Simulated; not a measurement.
Gas-phase electronic energies from the program, PBE0-D4/def2-TZVP geometries. CCSD(T)/CBS adds triple-zeta CCSD(T) − MP2 to the extrapolated MP2 energy (def2 sets, frozen cores). This one scheme is used for every species. DFT in def2-TZVPP. For Se outer-core shells are correlated without core-valence functions, which leaves a few kJ/mol of doubt a bond. Scalar relativity is left out up to krypton. One conformer a species, not always the lowest.

Consider the substitution at a C–Si bond: `N[SiH2]C(=O)[SeH]` + H₂S → `O=C(S)[SeH]` + `N[SiH3]`.

`N[SiH2]C(=O)[SeH]`:

Cartesian coordinates in Å:
```
N 0.474 -1.694 -0.841
Si 0.064 -0.511 0.314
C -0.210 1.259 -0.406
O -0.113 1.553 -1.560
Se -0.684 2.643 0.919
H 1.388 -1.691 -1.264
H -0.221 -2.029 -1.489
H 1.161 -0.367 1.301
H -1.216 -0.868 0.973
H -0.643 1.706 2.053
```

H₂S:

Z-matrix (Å, degrees):
```
S
H 1 1.341
H 1 1.341 2 92.3
```

`O=C(S)[SeH]`:

```xyz
6

O     1.023    1.200   -1.291
C     0.410    0.523   -0.527
S    -0.830    1.247    0.514
Se    0.791   -1.378   -0.443
H    -1.203    0.131    1.156
H    -0.191   -1.723    0.591
```

`N[SiH3]`:

Cartesian coordinates in Å:
```
N -0.062 -0.694 -0.807
Si -0.067 0.398 0.521
H 0.489 -1.536 -0.758
H -0.078 -0.335 -1.748
H -0.321 -0.387 1.757
H 1.194 1.170 0.737
H -1.156 1.384 0.298
```

(1) Is it downhill or uphill in electronic energy at CCSD(T)/CBS, and by how much? (Best estimate.)

(2) What do these levels give: PBE-D4, MP2/def2-TZVPP, CCSD/def2-TZVPP, CCSD(T)/def2-TZVPP, HF/CBS(def2), CCSD/CBS(def2)? (Best estimate.)

Largest T1 diagnostic among the species: 0.015.

Answers

(1) The program gave: Uphill: ΔE = +6.4 kcal/mol.

(2) Computed: PBE-D4 4.7, MP2/def2-TZVPP 4.9, CCSD/def2-TZVPP 6.5, CCSD(T)/def2-TZVPP 6.2, HF/CBS(def2) 5.6, CCSD/CBS(def2) 6.7 kcal/mol.

Wall times of runs on species here (3 to 10 atoms): PBE-D4/def2-TZVPP single point (4 runs), 0.2 to 3.1 s each; PBE0-D4/def2-TZVPP single point (4 runs), 0.25 to 3.9 s each; PBE0-D4/def2-TZVP vibrational analysis (3 runs), 2.9 s to 1.9 min each; PBE0-D4/def2-TZVP relaxation (4 runs), 0.6 to 65 s each; CCSD(T)/def2-TZVPP single point (4 runs), 0.3 s to 2.4 min each. They ran on 2 to 4 threads of various Arm Neoverse and Intel Xeon processors (where recorded). Some hosts were shared, so the times are rough. The program was a development build.
